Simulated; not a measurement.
Species: Pa4+. Configuration: [Hg] 5f1 6p4 6f2 (not the ground configuration). Method: non-relativistic Kohn-Sham, LDA (Slater exchange, VWN5 correlation), spin-polarised, spherical densities, point nucleus; open shells are filled with parallel spins first (spin-orbit coupling, left out, can overturn this in heavy ions); relativity is left out, which matters for an element this heavy; computed with a radial shooting solver on a logarithmic mesh with Libxc functionals.

Radial electron density D(r) = 4 pi r^2 rho(r):

r (bohr)  D(r) (e/bohr)   spin D(r)
0.003137          37.96  -0.0000309
0.004285          57.56    0.000124
0.005901          81.64    0.000731
0.008062          103.9     0.00253
0.0111            117.0     0.00737
0.01517           115.7      0.0177
0.02072           109.4      0.0355
0.02853           120.7      0.0549
0.03898           152.9      0.0529
0.05368           168.5      0.0148
0.07334           148.9     0.00615
0.101             150.5       0.118
0.138             161.5       0.211
0.1885            118.7       0.258
0.2596            111.7       0.473
0.3546            111.0       0.187
0.4884            53.17       0.161
0.6672            36.73        1.05
0.9189            26.65        1.12
1.255             11.48        1.76
1.715             6.216        2.09
2.362             2.401        1.24
3.226            0.9614       0.852
4.443            0.4219       0.420
6.07            0.06545      0.0654
8.359          0.001851     0.00185

D(r) has 4 maxima, at r = 0.0125, 0.0512, 0.128, 0.307 bohr, and minima at 0.0212, 0.0854, 0.225 bohr, inside which lie 1.91, 11.47, 30.78 electrons.

Cost: the calculation behind this took 0.35 s (wall time) on one thread (processor not recorded).
